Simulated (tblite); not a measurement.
Compound: C7H8FN.
Bonds: C1–N2, N2–C3, C3–C4 (aromatic), C4–C5 (aromatic), C5–C6 (aromatic), C6–C7 (aromatic), C7–F8, C7–C9 (aromatic), C3–C9 (aromatic). Hydrogens: H10, H11, H12 on C1; H13 on N2; H14 on C4; H15 on C5; H16 on C6; H17 on C9.

Computed with GFN2-xTB (tblite), gas phase: Langevin dynamics at 300 K from the optimised GFN2-xTB geometry, time step 0.5 fs, friction 0.01 fs⁻¹, 2000 steps. The instantaneous temperature is 2·E(kin)/(3Nk) with all 3N coordinates.

| t (fs) | T (K) | E(pot) above start (eV) | C1–N2 (Å) | N2–C3 (Å) | C3–C4 (Å) | C4–C5 (Å) | C5–C6 (Å) | C1–H10 (Å) | C1–N2–C3–C4 (°) |
| --- | --- | --- | --- | --- | --- | --- | --- | --- | --- |
| 0 | 259 | 0.000 | 1.441 | 1.371 | 1.401 | 1.378 | 1.387 | 1.097 | 168 |
| 25 | 167 | 0.329 | 1.424 | 1.384 | 1.415 | 1.369 | 1.391 | 1.134 | 164 |
| 50 | 195 | 0.497 | 1.436 | 1.415 | 1.420 | 1.354 | 1.394 | 1.101 | 160 |
| 75 | 293 | 0.356 | 1.398 | 1.357 | 1.423 | 1.354 | 1.399 | 1.057 | 165 |
| 100 | 278 | 0.418 | 1.416 | 1.382 | 1.401 | 1.409 | 1.391 | 1.096 | 171 |
| 125 | 275 | 0.557 | 1.401 | 1.343 | 1.373 | 1.425 | 1.410 | 1.132 | -179 |
| 150 | 290 | 0.532 | 1.440 | 1.339 | 1.448 | 1.413 | 1.404 | 1.117 | -176 |
| 175 | 221 | 0.574 | 1.468 | 1.343 | 1.445 | 1.411 | 1.384 | 1.072 | -163 |
| 200 | 258 | 0.436 | 1.469 | 1.363 | 1.373 | 1.375 | 1.352 | 1.073 | -169 |
| 225 | 259 | 0.517 | 1.434 | 1.371 | 1.372 | 1.407 | 1.349 | 1.132 | -172 |
| 250 | 278 | 0.524 | 1.416 | 1.369 | 1.372 | 1.440 | 1.368 | 1.141 | 177 |
| 275 | 204 | 0.635 | 1.415 | 1.369 | 1.368 | 1.427 | 1.363 | 1.088 | 174 |
| 300 | 294 | 0.565 | 1.408 | 1.354 | 1.368 | 1.406 | 1.372 | 1.063 | 168 |
| 325 | 299 | 0.596 | 1.463 | 1.394 | 1.376 | 1.385 | 1.368 | 1.109 | 172 |
| 350 | 328 | 0.538 | 1.503 | 1.385 | 1.378 | 1.400 | 1.356 | 1.100 | -176 |
| 375 | 208 | 0.762 | 1.458 | 1.346 | 1.340 | 1.396 | 1.351 | 1.059 | -178 |
| 400 | 257 | 0.463 | 1.454 | 1.376 | 1.365 | 1.405 | 1.366 | 1.074 | -171 |
| 425 | 273 | 0.571 | 1.406 | 1.350 | 1.411 | 1.397 | 1.409 | 1.092 | 177 |
| 450 | 239 | 0.757 | 1.406 | 1.348 | 1.413 | 1.403 | 1.402 | 1.085 | -178 |
| 475 | 298 | 0.529 | 1.451 | 1.355 | 1.373 | 1.404 | 1.359 | 1.079 | -178 |
| 500 | 270 | 0.613 | 1.479 | 1.380 | 1.402 | 1.409 | 1.348 | 1.129 | -169 |
| 525 | 330 | 0.632 | 1.495 | 1.364 | 1.370 | 1.394 | 1.368 | 1.176 | -171 |
| 550 | 260 | 0.744 | 1.502 | 1.376 | 1.347 | 1.410 | 1.400 | 1.154 | -171 |
| 575 | 311 | 0.556 | 1.425 | 1.329 | 1.419 | 1.436 | 1.400 | 1.077 | -163 |
| 600 | 324 | 0.618 | 1.416 | 1.349 | 1.434 | 1.411 | 1.386 | 1.072 | -159 |
| 625 | 364 | 0.560 | 1.470 | 1.398 | 1.411 | 1.389 | 1.376 | 1.108 | -152 |
| 650 | 230 | 0.726 | 1.438 | 1.358 | 1.343 | 1.375 | 1.383 | 1.140 | -168 |
| 675 | 201 | 0.713 | 1.441 | 1.387 | 1.343 | 1.373 | 1.361 | 1.057 | 178 |
| 700 | 220 | 0.434 | 1.411 | 1.395 | 1.385 | 1.389 | 1.359 | 1.034 | 168 |
| 725 | 233 | 0.442 | 1.426 | 1.394 | 1.395 | 1.372 | 1.358 | 1.115 | 164 |
| 750 | 193 | 0.569 | 1.414 | 1.389 | 1.401 | 1.346 | 1.363 | 1.140 | 160 |
| 775 | 239 | 0.504 | 1.472 | 1.426 | 1.418 | 1.378 | 1.360 | 1.084 | 160 |
| 800 | 310 | 0.355 | 1.419 | 1.388 | 1.403 | 1.378 | 1.368 | 1.049 | 164 |
| 825 | 297 | 0.594 | 1.396 | 1.366 | 1.343 | 1.395 | 1.400 | 1.126 | -177 |
| 850 | 377 | 0.537 | 1.446 | 1.402 | 1.391 | 1.359 | 1.416 | 1.153 | -159 |
| 875 | 320 | 0.528 | 1.464 | 1.417 | 1.454 | 1.358 | 1.380 | 1.109 | -150 |
| 900 | 352 | 0.545 | 1.430 | 1.382 | 1.428 | 1.379 | 1.360 | 1.110 | -159 |
| 925 | 380 | 0.421 | 1.401 | 1.388 | 1.388 | 1.390 | 1.404 | 1.076 | -169 |
| 950 | 347 | 0.353 | 1.450 | 1.364 | 1.410 | 1.382 | 1.406 | 1.102 | 173 |
| 975 | 256 | 0.588 | 1.456 | 1.369 | 1.398 | 1.371 | 1.411 | 1.094 | 167 |
| 1000 | 347 | 0.617 | 1.477 | 1.361 | 1.378 | 1.399 | 1.388 | 1.054 | 173 |

**Question.** From 500 fs on, how do temperature and potential energy compare with equipartition?

**Answer.** The mean temperature of these 21 frames is 293 K against the target 300 K, and the mean potential energy 0.55 eV against 45 × kT/2 = 0.58 eV for 45 classical harmonic modes. For 17 atoms in a canonical ensemble the temperature itself scatters by T·√(2/(3N)) = 59 K; here its standard deviation is 58 K. The whole run lasts only 10 friction times of 100 fs, so these averages carry a wide statistical error.

**Question.** What are the kinetic and total energies of the listed frame with the highest potential energy?

**Answer.** The one at 375 fs, 0.762 eV above the start. Its kinetic energy is 3NkT/2 = 0.457 eV at 208 K, so the sum is 1.22 eV; over the listed frames the sum runs from 0.57 to 1.38 eV, since the thermostat adds and removes energy.

**Question.** How much do the listed bonds fluctuate from 500 fs on?

**Answer.** 
| bond | at the start (Å) | mean (Å) | standard deviation (Å) |
| --- | --- | --- | --- |
| C1–N2 | 1.441 | 1.444 | 0.030 |
| N2–C3 | 1.371 | 1.380 | 0.022 |
| C3–C4 | 1.401 | 1.393 | 0.030 |
| C4–C5 | 1.378 | 1.385 | 0.020 |
| C5–C6 | 1.387 | 1.381 | 0.020 |
| C1–H10 | 1.097 | 1.103 | 0.038 |

The motion is classical and holds no zero-point motion.

The cost below is that of the whole dynamics run. On an Arm Neoverse V1 with one thread, shared host with 32 logical CPUs at a one-minute load of 17, this took 13 s and 0.19 GiB of memory at its peak.
